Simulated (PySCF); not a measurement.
## A series of derivatives of O=CC1([SiH3])CC1

Parent skeleton `[O:1]=[CH:2][C:3]1([SiH3:4])[CH2:5][CH2:6]1`; one hydrogen on atom 5 is replaced by X. Hydrogens on one atom are averaged.

PySCF 2.14.0 with density-fitted response routines calculation with GFN2-xTB geometry and σ from GIAO-PBE0/pcSseg-1; no relativistic terms, one conformer, no solvent, equivalent nuclei averaged.

References, each an isolated molecule treated in the same way: ¹⁷O against H2O; ¹³C, ²⁹Si, ¹H vs TMS.

Parent (X = H): O1 670.0, C2 210.2, C3 20.9, Si4 -64.4, C5 11.8, C6 11.8, H(C2) 8.88, H(Si4) 3.85, H(C5) 1.07 ppm. Effects are Δδ = δ(X) − δ(H), positive for deshielding.

Q: Order these by the shift of C2, most shielded first.
A. X = OC2H5
B. X = CCl3
C. X = ethynyl

A: B (-4.5 ppm), A (+0.3 ppm), C (+1.9 ppm).

Q: Order these by the shift of H(C5), most shielded first.
A. X = SO3H
B. X = ethynyl
C. X = OiPr
D. X = CCl3
E. X = NHSiH3
F. X = CH2OCH3

A: F (+0.43 ppm), B (+0.92 ppm), D (+1.24 ppm), E (+1.72 ppm), A (+1.84 ppm), C (+2.32 ppm).

Q: Order these by the shift of O1, most shielded first.
A. X = OC2H5
B. X = nPr
C. X = propynyl
D. X = CCl3
E. X = NHSiH3
F. X = CH2OCH3

A: B (-7.3 ppm), A (+16.2 ppm), F (+19.1 ppm), C (+21.5 ppm), E (+32.1 ppm), D (+34.0 ppm).

Unscaled 17O shifts of doubly bonded oxygen tend to come out too high, by tens of ppm or more. Experimental scales use liquid or dissolved standards, which lie at an offset from isolated H2O (liquid H2O: subtract about 36 ppm).

Run times: 10 timed runs behind this (PBE0/pcSseg-1 NMR shielding; inputs of 14 to 24 atoms) needed 18 s to 1.7 min of wall time each (median 48 s), on one thread of Arm Neoverse N1 or Arm Neoverse V2. The hosts were shared with other jobs.
